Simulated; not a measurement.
A set of 12 reactions (redistribution), with CCSD(T)/CBS values in kJ/mol:

```json
{"reaction": "`C[N](C)[InH2]` + `[F][GeH2][SiH2]S` → `[F][GeH2][InH2]` + `CN(C)[SiH2]S`", "ΔE": "-71.1"}
{"reaction": "`[CH3][Ge]([OH])([OH])[Cl]` + `COC(F)[SeH]` → `C[O][Ge]([CH3])([OH])[Cl]` + `OC(F)[SeH]`", "ΔE": "3.3"}
{"reaction": "`CS[SiH](N)O` + `N[Si@H](F)N[Si@H](N)F` → `N[Si@H](O)N[Si@@H](N)F` + `CS[SiH](N)F`", "ΔE": "-5.7"}
{"reaction": "`[F][SnH2][CH2]Cl` + `C[NH][Al]([OH])[F]` → `C[NH][SnH2][F]` + `[OH][Al]([F])[CH2]Cl`", "ΔE": "63.0"}
{"reaction": "`C[O][GaH2]` + `C[O][Y]([NH2])[Cl]` → `[NH2][GaH2]` + `C[O][Y]([Cl])[O]C`", "ΔE": "-69.7"}
{"reaction": "`CCBBO` + `[CH3][AlH][S][SiH3]` → `CCBS[SiH3]` + `[CH3][AlH][BH]O`", "ΔE": "55.9"}
{"reaction": "`O[SiH2][SnH2][SiH3]` + `[CH3][In]([F])[F]` → `[CH3][SnH2][SiH2]O` + `[F][In]([F])[SiH3]`", "ΔE": "-2.7"}
{"reaction": "`C[O][Ge]([CH3])([OH])[OH]` + `F[Si](Cl)(Br)Br` → `C[O][Ge]([CH3])([OH])[Cl]` + `O[Si](F)(Br)Br`", "ΔE": "-59.7"}
{"reaction": "`OC[Te][GeH3]` + `O[SiH2][CH2][GeH3]` → `[GeH3][Te][GeH3]` + `OCC[SiH2]O`", "ΔE": "-82.5"}
{"reaction": "`CN([SiH2]O)[SiH2]Cl` + `CCO[SiH3]` → `CCO[SiH2]Cl` + `CN([SiH3])[SiH2]O`", "ΔE": "-4.7"}
{"reaction": "`N[Si](O)(Cl)[SbH2]` + SiH₄ → `N[SiH](O)Cl` + `[SiH3][SbH2]`", "ΔE": "-4.1"}
{"reaction": "`C[SiH]1CO[SiH2]1` + `OB(F)O[SiH3]` → `[SiH3][SiH]1CO[SiH2]1` + `COB(O)F`", "ΔE": "176.4"}
```

Calculated with an electronic-structure code (gas phase, PBE0-D4/def2-TZVP geometries, no zero-point term in ΔE). CCSD(T)/CBS is the MP2 limit (def2-TZVPP, def2-QZVPP) plus CCSD(T) − MP2 in def2-TZVPP, frozen cores. This one scheme is used for every species. DFT in def2-TZVPP. B3LYP here is the variant with VWN-RPA as its local correlation; programs differ in this. def2 core potentials past Kr. For Br, Ga, Ge, In, Sb, Se, Sn, Te, Y outer-core shells are correlated without core-valence functions, which leaves a few kJ/mol of doubt a bond. Scalar relativity is left out up to krypton. One conformer a species, not always the lowest. Close contacts that the SMILES don't draw, and that count in the energies: Cl···Al 2.59 Å in `[OH][Al]([F])[CH2]Cl`.

Give the mean, mean absolute and largest difference (level minus CCSD(T)/CBS, kJ/mol) for: PBE-D4, PBE0-D4, ωB97X-V, ωB97M-V, PBE, r2SCAN, B3LYP, MP2/def2-TZVPP, CCSD(T)/def2-TZVPP, HF/def2-QZVPP, SCS-MP2/def2-QZVPP, HF/CBS(def2), MP2/CBS(def2), CCSD/CBS(def2). (An estimate is asked.)

Computed: 
| level | mean | mean absolute | largest |
| --- | --- | --- | --- |
| PBE-D4 | -2.5 | 5.1 | -28.1 |
| PBE0-D4 | -2.8 | 3.8 | -18.9 |
| ωB97X-V | -2.0 | 2.8 | -7.9 |
| ωB97M-V | -1.6 | 3.2 | -14.1 |
| PBE | -3.2 | 5.3 | -27.5 |
| r2SCAN | -1.4 | 3.0 | -7.2 |
| B3LYP | -2.5 | 3.2 | -8.5 |
| MP2/def2-TZVPP | 1.0 | 2.0 | 10.2 |
| CCSD(T)/def2-TZVPP | -0.6 | 1.3 | 3.5 |
| HF/def2-QZVPP | -2.7 | 9.5 | -27.1 |
| SCS-MP2/def2-QZVPP | 0.9 | 2.0 | 10.7 |
| HF/CBS(def2) | -2.7 | 9.5 | -27.1 |
| MP2/CBS(def2) | 1.6 | 2.6 | 13.1 |
| CCSD/CBS(def2) | -0.2 | 2.0 | -5.0 |

The largest T1 diagnostic in the set is 0.017, for `C[N](C)[InH2]` (customary mark 0.02).

CCSD(T)/CBS is a level of theory with its own doubt, and the functionals carry their triple-zeta basis error, so these figures describe this set and don't rank the functionals.

Wall-clock times of runs on species here (5 to 15 atoms): PBE-D4/def2-TZVPP single point (47 runs), 0.4 to 19 s each on 2 to 4 threads, plus one NVIDIA H100 GPU for 7 of the runs; B97M-V/def2-TZVPP single point (27 runs), 1 to 43 s each on 2 to 4 threads, plus one NVIDIA H100 GPU for one of the runs; CCSD(T)/def2-QZVPP single point (4 runs), 6.5 to 34 s each on 2 to 4 threads, plus one NVIDIA H100 GPU for 2 of the runs; wB97M-V/def2-TZVPP single point (47 runs), 1.4 to 54 s each on 2 to 4 threads, plus one NVIDIA H100 GPU for 7 of the runs; PBE0-D4/def2-TZVP relaxation (47 runs), 2 s to 6.6 min each on 2 to 4 threads, plus one NVIDIA H100 GPU for 7 of the runs; CCSD(T)/def2-TZVPP single point (47 runs), 1 s to 15 min each on 2 to 4 threads, plus one NVIDIA H100 GPU for 8 of the runs. They ran on various AMD EPYC, Arm Neoverse and Intel Xeon processors (where recorded). Some hosts and some GPUs were shared with other jobs. The program was a development build.
